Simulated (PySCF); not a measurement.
Ligands exchanged one at a time, Sn OCH3-I. Isolated molecules, 0 K electronic values unless said otherwise. One relaxed conformer stands for each flexible species; it need not be the lowest. Strings in code marks are SMILES.

Computed with PBE-D3(BJ)/def2-TZVP // PBE-D3(BJ)/def2-SVP run with PySCF 2.14.0. Excitations are Tamm–Dancoff values on a coarser integration grid. The basis has no diffuse functions, so Rydberg states are missing or too high.

```tsv
species	S1 oscillator strength	S1 excitation (TDA) (eV)	S1–T1 gap (TDA) (eV)
0 of 4 OCH3 replaced by I	0.000	3.46	0.26
1 of 4 OCH3 replaced by I (`C[O][Sn]([I])([O]C)[O]C`)	0.004	3.10	?
2 of 4 OCH3 replaced by I	?	2.77	0.23
3 of 4 OCH3 replaced by I (`[I][Sn]([I])([O]C)[I]` (C–O–Sn–I torsion 180°))	0.001	2.51	0.22
4 of 4 OCH3 replaced by I	?	2.30	–
```

### Question
Some entries are withheld; supply them.

### Answer

- 1 of 4 OCH3 replaced by I (`C[O][Sn]([I])([O]C)[O]C`), S1–T1 gap (TDA) (eV): 0.27
- 2 of 4 OCH3 replaced by I, S1 oscillator strength: 0.002
- 4 of 4 OCH3 replaced by I, S1 oscillator strength: 0.000
